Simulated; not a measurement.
Mn3+, configuration [Ar] 3d4.

Calculated with a radial shooting solver on a logarithmic mesh with Libxc functionals: Dirac Kohn-Sham, PBE, spin-unpolarised, spherical densities, finite nucleus; open shells fill j = l - 1/2 first; Fermi nuclear charge, rms radius 3.7057 fm.

Energy parts (eV):
| part | energy |
|---|---|
| total | -31463.088 |
| kinetic | 31869.057 |
| electron-nucleus | -74375.903 |
| Hartree | 12431.964 |
| exchange-correlation | -1388.205 |

Orbitals (lengths in bohr, moments of r in powers of bohr; r(90%) holds 90 % of the orbital's charge):
\begin{tabular}{lrrrr}
orbital & occ. & eigenvalue (eV) & <r> & r(90%) \\ \hline
1s1/2 & 2 & -6464.964 & 0.06090 & 0.109 \\
2s1/2 & 2 & -780.7248 & 0.2792 & 0.433 \\
2p1/2 & 2 & -673.9291 & 0.2451 & 0.402 \\
2p3/2 & 4 & -663.5006 & 0.2480 & 0.406 \\
3s1/2 & 2 & -121.7568 & 0.8439 & 1.26 \\
3p1/2 & 2 & -91.1031 & 0.8835 & 1.36 \\
3p3/2 & 4 & -89.7967 & 0.8919 & 1.37 \\
3d3/2 & 4 & -41.2423 & 1.044 & 1.75 \\
3d5/2 & 0 & -41.1013 & 1.047 & 1.75 \\
\end{tabular}

The highest occupied level is 3d3/2 at -41.242 eV. For comparison, the ionisation energy in NIST's Atomic Spectra Database is 51.2 eV (semi-empirical). In exact Kohn-Sham theory the highest level is minus the ionisation energy, but local and semilocal functionals leave it too shallow, through self-interaction and a potential that decays too fast; potentials with the right tail come closer. Summed over all electrons, <r^2> = 13.32 bohr^2, which gives a Langevin (diamagnetic) susceptibility term of -10.5 x 10^-6 cm^3/mol. The density falls to 0.001 e/bohr^3 at r = 2.77 bohr. The electron density at the nucleus is 1.317e+04 e/bohr^3.

Beside tabulated values, note that spin-unpolarised runs miss the spin-polarisation part of the exchange energy of open shells.

The run behind this took 0.09 s (wall time) on one thread (processor not recorded).
